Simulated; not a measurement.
Pd(C2H4)2(CO)2 (C6H8O2Pd), relaxed as a singlet with RKS PBE-D4/def2-SVP, starting from the GFN2-xTB geometry. Force threshold 0.02 eV/Å.

In the def2 sets Pd takes a core potential; there is no spin–orbit coupling. The relaxation made no stability test and no search for a lower SCF solution. No other spin state of charge 0 was run. Another isomer (singlet) lies 0.42 eV lower at PBE0-D4/def2-TZVP; other spin states weren't run for this one.

Start:

```xyz
17

C     1.122    1.586    0.186
C     1.419    0.681    1.174
C    -2.001   -0.362    0.926
C    -2.206   -0.067   -0.362
C     0.880   -2.263   -0.014
C     0.528   -0.220   -2.420
O     1.833   -2.877   -0.149
O     1.378   -0.301   -3.175
Pd    0.310   -0.381   -0.435
H     1.883    1.870   -0.541
H     0.298    2.286    0.311
H     0.841    0.658    2.095
H     2.413    0.237    1.223
H    -2.062   -1.382    1.287
H    -1.897    0.415    1.674
H    -2.282    0.963   -0.700
H    -2.457   -0.844   -1.080
```

**Question.** Estimate the energy that the relaxation releases and the steps that it takes.

**Answer.** 0.57 eV, in 19 steps; 35 s on 4 threads of Intel Xeon on a shared host. No frequencies were taken in this run, so the end may be a saddle point.

**Question.** Does the start keep its bonding?

**Answer.** By distances, no bond broke or formed. The bond that changes most is C5–Pd9, from 2.01 to 1.94 Å (atoms count from 1).

**Question.** Predict the relaxed structure.

**Answer.** 
```
atom   x (Å)   y (Å)   z (Å)
  C1   1.018   1.648   0.245
  C2   1.418   0.770   1.247
  C3  -1.783  -0.425   0.817
  C4  -2.065  -0.022  -0.451
  C5   0.988  -2.263   0.079
  C6   0.614  -0.207  -2.376
  O7   1.354  -3.332   0.331
  O8   0.788  -0.113  -3.516
 Pd9   0.504  -0.465  -0.456
 H10   1.743   2.046  -0.481
 H11   0.064   2.195   0.318
 H12   0.797   0.602   2.140
 H13   2.466   0.441   1.321
 H14  -1.869  -1.480   1.119
 H15  -1.570   0.301   1.617
 H16  -2.085   1.044  -0.727
 H17  -2.382  -0.738  -1.225
```
Bond lengths: 4 × C–Pd 1.94 to 2.29 Å; 2 × C–C 1.36 to 1.39 Å; 2 × C–O 1.16 Å; 8 × C–H 1.10 Å.
